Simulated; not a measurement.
Input (CCSD(T,core; 1s of Na to Cl frozen)/cc-pwCVTZ):

Input:
```yaml
crystal:
  periodic: [false, false, false]
  atoms:
    - {symbol: O, position_ang: [1.44913498, 0.03865306, -0.14248464]}
    - {symbol: S, position_ang: [0.00196946, 0.00005253, -0.00019365]}
    - {symbol: F, position_ang: [-0.70021681, 1.55096580, -0.06442035]}
    - {symbol: F, position_ang: [-0.59140444, -1.58541747, 0.19141763]}
basis:
  gaussian:
    orbitals: cc-pwCVTZ.json
magnetization: {spin_polarized: true, initial_magnetization: 2}
correlation: {method: ccsd_t, frozen_orbitals: {F: 0, O: 0, S: 1}}
```

From its output:

```
mean field evaluation 2: about -18261.0589 eV, gradient 3.4e1 eV
mean field evaluation 4: about -18265.4068 eV, gradient 4.0e0 eV
mean field evaluation 8: about -18265.5675 eV, gradient 5.0e-1 eV
mean field evaluation 16: about -18265.5751 eV, gradient 2.0e-6 eV
mean field evaluation 32: about -18262.1600 eV, gradient 3.1e-1 eV
mean field evaluation 64: about -18262.4457 eV, gradient 3.2e-1 eV
mean field evaluation 96: about -18261.3336 eV, gradient 6.1e-1 eV
mean field -18265.57510630 eV, -671.2475043052 hartree, gradient 2.0e-6 eV, S^2 2.069224; 2 other end points of the search recorded, 0 dependent functions left out
determinant -18265.57510630 eV, -671.2475043052 hartree, with singles and doubles -18302.36218282 eV, -672.5994044322 hartree
determinant -18262.44694642 eV, -671.1325465496 hartree, with singles and doubles -18299.00468830 eV, -672.4760187840 hartree
determinant -18262.16446064 eV, -671.1221653888 hartree, with singles and doubles -18298.62380538 eV, -672.4620215952 hartree
1 core orbitals not correlated
reference -18265.57510630 eV, -671.2475043052 hartree; 21, 19 occupied and 166, 168 virtual orbitals, 1148 factors
Unfinished report: …
Error: with its amplitudes the run needs 2.69 GiB of memory by its plan, which may be too low or too high, and 2.50 GiB are given
```

The program stopped because the job was given too little memory, not through a failure of the method or the input. The run is for triplet SOF₂ (the ground state is a singlet). The energies "with singles and doubles" come from a few cycles used to choose among the mean-field solutions and are not converged; no CCSD(T) energy was obtained.
